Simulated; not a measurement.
One geometry of [Ni(MeOH)6]2+ (C₆H₂₄NiO₆²⁺), several levels of theory.

```yaml
crystal:
  periodic: [false, false, false]
  atoms:
    - {symbol: Ni, position_ang: [0.008968, -0.236196, -0.221767]}
    - {symbol: O, position_ang: [0.223380, -0.082928, 1.835544]}
    - {symbol: C, position_ang: [1.242978, 0.732232, 2.470759]}
    - {symbol: H, position_ang: [0.103860, -0.896369, 2.363203]}
    - {symbol: H, position_ang: [1.009386, 0.845661, 3.547139]}
    - {symbol: H, position_ang: [1.208316, 1.724906, 1.989279]}
    - {symbol: H, position_ang: [2.250583, 0.288401, 2.344246]}
    - {symbol: O, position_ang: [-0.466833, -0.523878, -2.243686]}
    - {symbol: C, position_ang: [-1.180629, 0.422998, -3.078708]}
    - {symbol: H, position_ang: [0.218943, -0.965510, -2.783308]}
    - {symbol: H, position_ang: [-0.520862, 1.250019, -3.415871]}
    - {symbol: H, position_ang: [-2.014352, 0.823416, -2.473634]}
    - {symbol: H, position_ang: [-1.598025, -0.092624, -3.966234]}
    - {symbol: O, position_ang: [2.028216, 0.094002, -0.574349]}
    - {symbol: C, position_ang: [2.767277, 1.314225, -0.827031]}
    - {symbol: H, position_ang: [2.496963, -0.663424, -0.975592]}
    - {symbol: H, position_ang: [3.798331, 1.222638, -0.432085]}
    - {symbol: H, position_ang: [2.246565, 2.124114, -0.286879]}
    - {symbol: H, position_ang: [2.802164, 1.547813, -1.911125]}
    - {symbol: O, position_ang: [-2.003517, -0.684389, 0.008529]}
    - {symbol: C, position_ang: [-2.786685, -0.953569, 1.196664]}
    - {symbol: H, position_ang: [-2.394748, -1.147487, -0.757880]}
    - {symbol: H, position_ang: [-3.846631, -0.683057, 1.021532]}
    - {symbol: H, position_ang: [-2.382588, -0.314695, 2.001672]}
    - {symbol: H, position_ang: [-2.718924, -2.020943, 1.493177]}
    - {symbol: O, position_ang: [-0.342258, 1.806875, -0.235525]}
    - {symbol: C, position_ang: [-1.449180, 2.424998, 0.472388]}
    - {symbol: H, position_ang: [-0.207798, 2.283353, -1.077777]}
    - {symbol: H, position_ang: [-1.293136, 3.520169, 0.519693]}
    - {symbol: H, position_ang: [-1.443823, 2.016484, 1.497876]}
    - {symbol: H, position_ang: [-2.417165, 2.197988, -0.016961]}
    - {symbol: O, position_ang: [0.607496, -2.241618, -0.322362]}
    - {symbol: C, position_ang: [1.366267, -2.939400, 0.697591]}
    - {symbol: H, position_ang: [-0.034064, -2.863865, -0.719175]}
    - {symbol: H, position_ang: [0.719661, -3.260050, 1.540989]}
    - {symbol: H, position_ang: [2.142039, -2.240162, 1.058442]}
    - {symbol: H, position_ang: [1.859855, -3.830139, 0.261207]}
basis:
  gaussian: {orbitals: def2-TZVP, initial_orbitals: start.molden}
total_charge: 2
magnetization: {spin_polarized: true, initial_magnetization: 2}
hamiltonian: {xc: pbe}
correlation: {method: rpa}
scf: {omitted_lower_state_checks: [starts]}
```

The file start.molden holds the orbitals of an earlier run on this structure, at another level or in another basis.

```sh
$ dft run in.yaml --threads 2 --pin off --events-out ev --progress --plain --max-ram 31744MiB --backend cuda --devices 0, --max-vram 18GiB
```

Output, abridged:

```
Functional definition: PBE
4056 factors; integrals over basis functions are off by at most 1.3e-3 eV
mean field evaluation 1: about -59903.8221 eV, gradient 1.3e1 eV
mean field evaluation 2: about -59904.3247 eV, gradient 9.1e-1 eV
mean field evaluation 4: about -59904.3346 eV, gradient 4.8e-2 eV
mean field evaluation 8: about -59904.3346 eV, gradient 1.3e-6 eV
mean field -59904.33462505 eV, -2201.4436928542 hartree, gradient 1.3e-6 eV, S^2 2.001984; 0 other end points of the search recorded, 0 dependent functions left out
17 core orbitals not correlated: weight in the atoms' cores, before any rotation towards them, 1.000 or more for the frozen orbitals, at most 0.000 for the correlated occupied ones
reference -59778.62961322 eV, -2196.8241188753 hartree; 51, 49 occupied and 493, 495 virtual orbitals, 4056 factors
Total energy: -59908.93403157 eV, -2201.6127179264 hartree
Checks for a lower state left out: starts
```

Run time 8.5 s (2 threads of AMD EPYC 7R13 on a shared host and a share (18 GiB) of an NVIDIA H100 80GB HBM3), peak host memory 3.5 GiB.

The first input with `gaussian: {orbitals: def2-SVP, initial_orbitals: start.molden}`, `hamiltonian: {xc: {name: LC-wPBE, parameters: {omega: 0.1/bohr}}}`, `output: {orbitals: {seedname: orbitals}}` and without the key `correlation` (abridged; 4.2 s):

```
Functional definition: LC-wPBE
mean field -59881.08823063 eV, -2200.5894036163 hartree, gradient 1.8e-5 eV, S^2 2.001213
Total energy: -59881.08823085 eV, -2200.5894036242 hartree
Checks for a lower state left out: starts
```

The first input with `gaussian: {orbitals: def2-TZVP, fitting: {mean_field: def2-universal-jkfit}, initial_orbitals: start.molden}`, `hamiltonian: {xc: pbe, dispersion: d4}`, `output: {forces: true, orbitals: {seedname: orbitals}}` and without the key `correlation` (abridged; 4.6 s):

```
Functional definition: PBE
mean field -59904.34716673 eV, -2201.4441537524 hartree, gradient 1.4e-5 eV, S^2 2.001984
Total energy: -59905.24105819 eV, -2201.4770036576 hartree
Atom 0 force    -0.004632    -0.049373    -0.046073 eV/Å
Atom 1 force    -0.142509    -0.166520     0.061885 eV/Å
Atom 2 force     0.408822     0.346395     0.251631 eV/Å
Atom 3 force     0.039483     0.101075    -0.108669 eV/Å
Atom 4 force     0.041202    -0.057223    -0.301955 eV/Å
Atom 5 force    -0.002562    -0.288265     0.124784 eV/Å
Atom 6 force    -0.302980     0.102924     0.030376 eV/Å
Atom 7 force     0.164598    -0.193578    -0.081180 eV/Å
Atom 8 force    -0.316536     0.394915    -0.368507 eV/Å
Atom 9 force    -0.091237     0.096405     0.080021 eV/Å
Atom 10 force    -0.162659    -0.257529     0.117436 eV/Å
Atom 11 force     0.244749    -0.111367    -0.164738 eV/Å
Atom 12 force     0.138859     0.111817     0.268125 eV/Å
Atom 13 force     0.071182    -0.246329     0.001880 eV/Å
Atom 14 force     0.274728     0.517167    -0.114396 eV/Å
Atom 15 force    -0.069980     0.139947     0.039425 eV/Å
Atom 16 force    -0.303498    -0.013298    -0.101828 eV/Å
Atom 17 force     0.154823    -0.241581    -0.140177 eV/Å
Atom 18 force    -0.025940    -0.098233     0.308952 eV/Å
Atom 19 force    -0.061553    -0.008932    -0.248679 eV/Å
Atom 20 force    -0.298131    -0.118304     0.509565 eV/Å
Atom 21 force     0.059410     0.048704     0.146947 eV/Å
Atom 22 force     0.313492    -0.066596     0.012105 eV/Å
Atom 23 force    -0.122394    -0.171549    -0.247659 eV/Å
Atom 24 force    -0.004100     0.307336    -0.115858 eV/Å
Atom 25 force     0.153059     0.064565    -0.159964 eV/Å
Atom 26 force    -0.440079     0.243692     0.303337 eV/Å
Atom 27 force    -0.037943    -0.103009     0.108416 eV/Å
Atom 28 force    -0.018123    -0.307358    -0.037775 eV/Å
Atom 29 force     0.010550     0.105089    -0.298276 eV/Å
Atom 30 force     0.292188     0.059574     0.117278 eV/Å
Atom 31 force    -0.149601    -0.099991    -0.192059 eV/Å
Atom 32 force     0.335079    -0.315028     0.426943 eV/Å
Atom 33 force     0.081540     0.093236     0.088056 eV/Å
Atom 34 force     0.154098     0.108324    -0.256902 eV/Å
Atom 35 force    -0.227137    -0.189586    -0.096523 eV/Å
Atom 36 force    -0.156269     0.262483     0.084051 eV/Å
Dipole moment:     0.023048    -0.350193    -0.319646 e Å
Checks for a lower state left out: starts
```

First input, but with `gaussian: {orbitals: def2-TZVP, fitting: {mean_field: def2-universal-jkfit}, initial_orbitals: start.molden}`, `hamiltonian: {xc: {name: CAM-B3LYP}, dispersion: d4}`, `output: {orbitals: {seedname: orbitals}}` and without the key `correlation` (abridged; 5.5 s):

```
Functional definition: CAM-B3LYP
mean field -59928.88103049 eV, -2202.3457566160 hartree, gradient 9.7e-6 eV, S^2 2.002644
Total energy: -59929.68062233 eV, -2202.3751410741 hartree
Checks for a lower state left out: starts
```

First input, but with `gaussian: {orbitals: 6-31G}`, `hamiltonian: {xc: {name: B3LYP}, dispersion: d4}`, `output: {orbitals: {seedname: orbitals}}` and without the key `correlation` (abridged; 3.1 s):

```
Functional definition: B3LYP
mean field evaluation 16: about -59916.3183 eV, gradient 3.5e-2 eV
mean field evaluation 32: about -59916.3185 eV, gradient 6.7e-5 eV
mean field -59916.31847336 eV, -2201.8840911568 hartree, gradient 2.1e-5 eV, S^2 2.001272
Total energy: -59917.70320358 eV, -2201.9349790537 hartree
Checks for a lower state left out: starts
```

Geometry: PBE-D4/def2-SVP.

The 6-31G sets use Cartesian d functions. B3LYP takes the VWN-RPA correlation. Correlated methods freeze 17 core orbitals; core or outer-core shells of Ni are correlated, in sets that lack core-valence functions. Single mean-field runs in def2-TZVP are fitted with def2-universal-jkfit.
